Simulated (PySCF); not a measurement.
2-ethenoxypropane (C₅H₁₀O), SMILES C=COC(C)C.

Geometry: B3LYP-D3(BJ)/def2-SVP. Other conformers were not sampled.

Two levels are set side by side: PBE/def2-TZVP (PySCF) and B3LYP/def2-TZVP (PySCF). Same geometry, gas phase. Differences are taken from unrounded values.

```csv
quantity,B3LYP,PBE,PBE minus B3LYP
orbital gap (eV),6.70,4.97,-1.73
highest occupied level (eV),-6.23,-5.25,0.98
lowest empty level (eV),0.46,-0.28,-0.75
dipole moment (D),1.81,1.79,-0.02
mean polarisability (bohr³),69.1,70.9,1.9
```

Without exact exchange PBE keeps part of each electron's self-repulsion, which lifts occupied levels and narrows the gap. Differences between two approximate levels are no errors against the true value.

Rough cost on one machine, each run with all the roots and properties that it gave: B3LYP against PBE within a factor of 2.
